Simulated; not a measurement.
Results of a calculation; reference values are marked as such.
Q: Species: Th+. Configuration: [Rn] 6d1 7s2 (the NIST ground configuration). Code: a radial shooting solver on a logarithmic mesh with Libxc functionals. Model: Dirac Kohn-Sham, PBE, spin-unpolarised, spherical densities, finite nucleus; open shells fill j = l - 1/2 first; Fermi nuclear charge, rms radius 5.7848 fm. Some entries of the table are withheld. Estimate them.

orbital,occ.,eigenvalue (Ry),<r> (bohr),<1/r> (bohr^-1)
1s1/2,2,-8060.712,0.01411,(1)
2s1/2,2,-1493.680,0.05847,29.65
2p1/2,2,-1440.613,0.04746,29.63
2p3/2,4,-1188.326,0.05741,22.22
3s1/2,2,-374.6978,0.1521,10.82
3p1/2,2,-350.2914,0.1430,10.73
3p3/2,4,-292.5116,0.1610,8.776
3d3/2,4,-253.0520,0.1390,8.678
3d5/2,6,-241.1924,0.1443,8.274
4s1/2,2,-94.58553,0.3316,4.631
4p1/2,2,-83.60871,0.3303,4.524
4p3/2,4,-68.71830,0.3663,3.851
4d3/2,4,-51.01084,0.3643,(2)
4d5/2,6,-48.25588,0.3752,(3)
4f5/2,6,-25.03270,0.3676,3.248
4f7/2,8,-24.33037,0.3731,3.195
5s1/2,2,-21.23467,0.6984,2.035
5p1/2,2,-17.04801,0.7288,1.923
5p3/2,4,-13.63768,0.8077,1.677
5d3/2,4,-7.48665,0.9135,1.453
5d5/2,6,-6.98440,0.9418,1.401
6s1/2,2,-3.88495,1.535,0.8651
6p1/2,2,-2.67273,1.712,0.7680
6p3/2,4,-2.08944,1.928,0.6692
7s1/2,2,-0.73716,(4),0.3388
6d3/2,1,(5),2.797,0.4566
6d5/2,0,(6),2.913,0.4374

A: 
(1) 1s1/2 <1/r> (bohr^-1): 117.8
(2) 4d3/2 <1/r> (bohr^-1): 3.668
(3) 4d5/2 <1/r> (bohr^-1): 3.526
(4) 7s1/2 <r> (bohr): 3.729
(5) 6d3/2 eigenvalue (Ry): -0.72122
(6) 6d5/2 eigenvalue (Ry): -0.67505

The run behind this took 0.19 s on one thread (processor not recorded).
